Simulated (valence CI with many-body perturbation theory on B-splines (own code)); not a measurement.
The numbers below are computed, except where a source is named.
Run record, Ra LXXVI

The program does CI of the valence electrons with many-body perturbation theory for a frozen closed Dirac-Fock core.

Command, and the settings that its task file holds:

```sh
python run_cv.py task.json out
```

```
atom Ra  Z=88  mass_number=226  rms_radius_fm=5.7211
core [Ne]
valence 3s2 3p1
avg = 1
basis = S
breit = 1
cap = 10000
capref = 1200
cscale = 1
de = 0.0
dress = 0
eps = 2e-08
extrap = 1
h = 0.27
hh = 1
l2 = 3
lcore = 6
maxit = 60
n2 = 5
natural = 0
nlev = 21
nno = [3, 3, 3, 2, 1]
nroot = 26
ns = 3
nsp = [3, 3, 2, 1, 0]
pt2 = 1
qed = 1
rpa = 1
s1 = 1
s2 = 1
s3 = 1
screen = 1
tol = 2e-05
whole = 1
```

Log. The first blocks belong to the next ion, which gives the ionisation energy. Fields: 2J, parity (1 odd), roots, reference size, generating configurations, candidates as configurations/state functions, variational space P, stored matrix elements, Davidson steps; e2 is the range of second-order energies in hartree. The first line gives the box (bohr), its intervals, the orbitals and the steps of their self-consistent field. Window is the range of levels sought, series limit the energy at which the first omitted orbital would enter, core excitation an estimate of the first excitation out of the core, left out the lowest levels not solved, and shifts from estimates the range by which levels moved from their first estimate, all in cm⁻¹.

```
rmax 1.1 intervals 53 orbitals 36 references ['3s2 3p', '3s2 3d', '3s 3p2', '3s 3p 3d', '3p3'] scf 2 t 0.5
2J=0 par=0 roots 2 ref 15 generators 2 cand 92/92 P 107/107 nnz 0 it 0
   second order: generators 5 cand 0/0 e2 -0.00000 -0.00000
reference levels 433, estimated 71, window 15598283 1/cm; series limit 56826021, core excitation 95847237
2J=1 par=1 roots 3 ref 37 generators 7 cand 375/560 P 807/1198 nnz 0 it 0
2J=1 par=1 roots 3 ref 37 generators 8 cand 343/513 P 882/1306 nnz 0 it 4
   second order: generators 10 cand 268/405 e2 -0.00000 -0.00000
2J=1 par=0 roots 4 ref 41 generators 6 cand 269/407 P 922/1355 nnz 0 it 3
2J=1 par=0 roots 4 ref 41 generators 8 cand 242/360 P 964/1418 nnz 0 it 4
   second order: generators 9 cand 200/297 e2 -0.00000 -0.00000
2J=3 par=1 roots 6 ref 60 generators 7 cand 372/849 P 1065/2152 nnz 0 it 3
2J=3 par=1 roots 6 ref 60 generators 13 cand 310/688 P 1147/2375 nnz 0 it 4
   second order: generators 14 cand 228/465 e2 -0.00000 -0.00000
2J=3 par=0 roots 6 ref 65 generators 9 cand 374/790 P 1065/2171 nnz 0 it 3
2J=3 par=0 roots 6 ref 65 generators 12 cand 311/653 P 1131/2303 nnz 0 it 3
   second order: generators 13 cand 245/521 e2 -0.00000 -0.00000
2J=5 par=0 roots 5 ref 63 generators 8 cand 421/1032 P 1053/2266 nnz 0 it 3
2J=5 par=0 roots 5 ref 63 generators 11 cand 338/837 P 1137/2484 nnz 0 it 4
   second order: generators 12 cand 254/619 e2 -0.00000 -0.00000
2J=5 par=1 roots 4 ref 55 generators 5 cand 485/1236 P 992/2137 nnz 0 it 3
2J=5 par=1 roots 4 ref 55 generators 8 cand 378/955 P 1115/2487 nnz 0 it 4
   second order: generators 10 cand 255/605 e2 -0.00000 -0.00000
2J=7 par=1 roots 2 ref 36 generators 3 cand 614/1512 P 708/1454 nnz 0 it 3
2J=7 par=1 roots 2 ref 36 generators 4 cand 492/1202 P 858/1856 nnz 0 it 3
   second order: generators 5 cand 342/800 e2 -0.00000 -0.00000
left out: unestimated 22761328, estimated 17416371, shifts from estimates -0 to 0
```

Question: What became of the run, and why?

Answer: It gave no result: the setting left no core shell for the response of the core. The program said: "need at least one array to concatenate".

Run time: the calculation behind this lasted 4.5 s of wall time on one thread of Arm Neoverse V2. The host was shared, so the time is rough.
